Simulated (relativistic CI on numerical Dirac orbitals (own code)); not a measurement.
**Lv88+: computed level list**

Computed by Dirac-Coulomb-Breit CI, KLI orbitals optimised for each configuration, model QED, unscaled Slater integrals (own radial code, finite nucleus).

CI space (outside the closed core [Ne]): 3s²3p⁶3d¹⁰, 3s²3p⁶3d⁹4s, 3s²3p⁶3d⁹4p, 3s²3p⁶3d⁹4d, 3s²3p⁵3d¹⁰4s, 3s²3p⁶3d⁸4s², 3s²3p⁶3d⁹4f, 3s²3p⁶3d⁸4s4p, 3s²3p⁵3d¹⁰4p, 3s²3p⁶3d⁸4s4d, 3s²3p⁶3d⁹5s, 3s²3p⁶3d⁸4p², 3s²3p⁵3d⁹4s², 3s²3p⁵3d¹⁰4d, 3s²3p⁶3d⁹5p, 3s²3p⁶3d⁸4p4d, 3s²3p⁵3d¹⁰4f, 3s²3p⁵3d⁹4s4p, 3s²3p⁶3d⁹5d, 3s²3p⁶3d⁹5f, 3s3p⁶3d¹⁰4s, 3s²3p⁶3d⁹5g, 3s²3p⁶3d⁸4d², 3s²3p⁵3d⁹4s4d, 3s²3p⁵3d⁹4p², 3s²3p⁴3d¹⁰4s², 3s²3p⁶3d⁹6s, 3s3p⁶3d⁹4s², 3s²3p⁶3d⁹6p, 3s²3p⁵3d¹⁰5s, 3s3p⁶3d¹⁰4p, 3s²3p⁵3d⁹4p4d, 3s²3p⁶3d⁹6d, 3s²3p⁴3d¹⁰4s4p, 3s²3p⁵3d¹⁰5p, 3s3p⁶3d⁹4s4p. Levels of other configurations are missing.

| No. | Configuration | Term | J | E (eV) | % | Next component (%) |
| --- | --- | --- | --- | --- | --- | --- |
| 1 | 3s²3p⁶3d¹⁰ | ¹S | 0 | 0.00 | 100 |  |
| 2 | 3s²3p⁶3d⁹4s | ³D | 3 | 4146.44 | 100 |  |
| 3 | 3s²3p⁶3d⁹4s | ¹D | 2 | 4150.85 | 59 | 41 ³D |
| 4 | 3s²3p⁶3d⁹4p | ³P° | 2 | 4358.48 | 49 | 35 ³D° |
| 5 | 3s²3p⁶3d⁹4p | ³F° | 3 | 4359.84 | 45 | 33 ¹F° |
| 6 | 3s²3p⁶3d⁹4s | ³D | 1 | 4706.34 | 100 |  |
| 7 | 3s²3p⁶3d⁹4s | ³D | 2 | 4708.44 | 59 | 41 ¹D |
| 8 | 3s²3p⁶3d⁹4p | ³F° | 2 | 4916.78 | 75 | 20 ¹D° |
| 9 | 3s²3p⁶3d⁹4p | ³D° | 1 | 4925.40 | 50 | 33 ¹P° |
| 10 | 3s²3p⁵3d¹⁰4s | ³P° | 2 | 5421.32 | 99 | 1 3s²3p⁶3d⁹4p ¹D° |
| 11 | 3s²3p⁵3d¹⁰4s | ¹P° | 1 | 5428.04 | 65 | 33 ³P° |
| 12 | 3s²3p⁶3d⁹4p | ³F° | 4 | 5586.28 | 100 |  |
| 13 | 3s²3p⁶3d⁹4p | ¹D° | 2 | 5592.90 | 46 | 41 ³P° |
| 14 | 3s²3p⁶3d⁹4p | ³D° | 3 | 5596.33 | 71 | 27 ¹F° |
| 15 | 3s²3p⁶3d⁹4p | ¹P° | 1 | 5596.33 | 59 | 30 ³P° |
| 16 | 3s²3p⁵3d¹⁰4p | ³P | 1 | 5632.27 | 49 | 30 ³S |
| 17 | 3s²3p⁵3d¹⁰4p | ³D | 2 | 5637.25 | 50 | 33 ¹D |
| 18 | 3s²3p⁶3d⁹4d | ³P | 1 | 5879.88 | 49 | 34 ³S |
| 19 | 3s²3p⁶3d⁹4d | ³G | 4 | 5880.63 | 50 | 40 ¹G |
| 20 | 3s²3p⁶3d⁹4d | ³D | 2 | 5886.96 | 50 | 26 ³P |
| 21 | 3s²3p⁶3d⁹4d | ³F | 3 | 5888.91 | 50 | 23 ¹F |
| 22 | 3s²3p⁶3d⁹4d | ¹P | 1 | 6087.93 | 56 | 27 ³S |
| 23 | 3s²3p⁶3d⁹4d | ³G | 5 | 6090.58 | 100 |  |
| 24 | 3s²3p⁶3d⁹4d | ³D | 3 | 6099.13 | 61 | 36 ¹F |
| 25 | 3s²3p⁶3d⁹4d | ¹D | 2 | 6101.94 | 48 | 44 ³P |
| 26 | 3s²3p⁶3d⁹4d | ³F | 4 | 6102.49 | 80 | 20 ¹G |
| 27 | 3s²3p⁶3d⁹4p | ³P° | 0 | 6141.80 | 100 |  |
| 28 | 3s²3p⁶3d⁹4p | ³F° | 3 | 6148.82 | 53 | 40 ¹F° |
| 29 | 3s²3p⁶3d⁹4p | ³P° | 1 | 6149.03 | 52 | 41 ³D° |
| 30 | 3s²3p⁶3d⁹4p | ³D° | 2 | 6154.45 | 53 | 20 ¹D° |

Energies count from the lowest computed level; ° marks odd parity.

The mean weight of the leading LS term, summed over parents, in these 30 levels is 66 %, and that of the leading jj configuration (from the same eigenvectors) 100 %, so jj coupling describes them better and the LS labels are nominal.

At this charge energies of transitions that change n are usually good to better than 1 %, and those within a shell (Δn = 0) to a few per cent.

LS names give the leading component of a level, which can be under half, so a name can repeat, a term be missing and a line seem to break the LS rules.

Time and hardware: the run behind this took 4.3 s of wall time on one thread (processor not recorded).
